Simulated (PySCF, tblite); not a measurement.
Isomers of C3H5F2O2Si (doublet state). Calculated harmonic vibrations of the isolated species, GFN2-xTB (tblite), most abundant isotopes, no scaling. This tight-binding method is rough: wavenumbers can miss measured ones by several per cent, in bad cases by 10 to 20. Modes of hydrogen on silicon can be 10 to 20 % off. One conformer each. Open shells enter through the occupations alone, without spin polarisation, and single modes of such species can be off by tens of per cent.

Electronic energies: B3LYP/pcH-1 single points on the GFN2-xTB geometries (PySCF, gas phase).

| SMILES | electronic energy, lowest = 0 (kJ/mol) |
| --- | --- |
| FC(F)O/[C]=C\O[SiH3] | 94.4 |
| FC(F)O/C=C\O[SiH2] | 0.0 |
| F[C](F)O/C=C\O[SiH3] | 40.1 |

Problem. How do GFN2-xTB zero-point energies change the relative energies?

Solution. 
```json
{"SMILES": "FC(F)O/C=C\\O[SiH2]", "ZPE (kJ/mol)": "202.3", "of it from modes above 1550 cm⁻¹": "92.0", "electronic (kJ/mol)": "0.0", "with ZPE, lowest = 0 (kJ/mol)": "0.0", "lowest mode (cm⁻¹)": "41", "rings": "0"}
{"SMILES": "F[C](F)O/C=C\\O[SiH3]", "ZPE (kJ/mol)": "193.1", "of it from modes above 1550 cm⁻¹": "87.8", "electronic (kJ/mol)": "40.1", "with ZPE, lowest = 0 (kJ/mol)": "30.8", "lowest mode (cm⁻¹)": "39", "rings": "0"}
{"SMILES": "FC(F)O/[C]=C\\O[SiH3]", "ZPE (kJ/mol)": "191.8", "of it from modes above 1550 cm⁻¹": "86.7", "electronic (kJ/mol)": "94.4", "with ZPE, lowest = 0 (kJ/mol)": "83.9", "lowest mode (cm⁻¹)": "16", "rings": "0"}
```

The zero-point energies span 10.5 kJ/mol, from `FC(F)O/[C]=C\O[SiH3]` to `FC(F)O/C=C\O[SiH2]`. The order is unchanged.

Problem. And how do the electronic energies of GFN2-xTB itself compare?

Solution. `FC(F)O/C=C\O[SiH2]` 0.0; `F[C](F)O/C=C\O[SiH3]` 11.9; `FC(F)O/[C]=C\O[SiH3]` 79.1 kJ/mol, lowest = 0. Against the energies above, taken from the same isomer `FC(F)O/C=C\O[SiH2]`, the largest difference is 28.2 kJ/mol.

Wall-clock times with 13 atoms in the input: PySCF (3 runs), 67 s to 2 min each. They ran on one thread of various Arm Neoverse processors. Each time covers all that its run computed. The hosts were shared, so the times are rough.
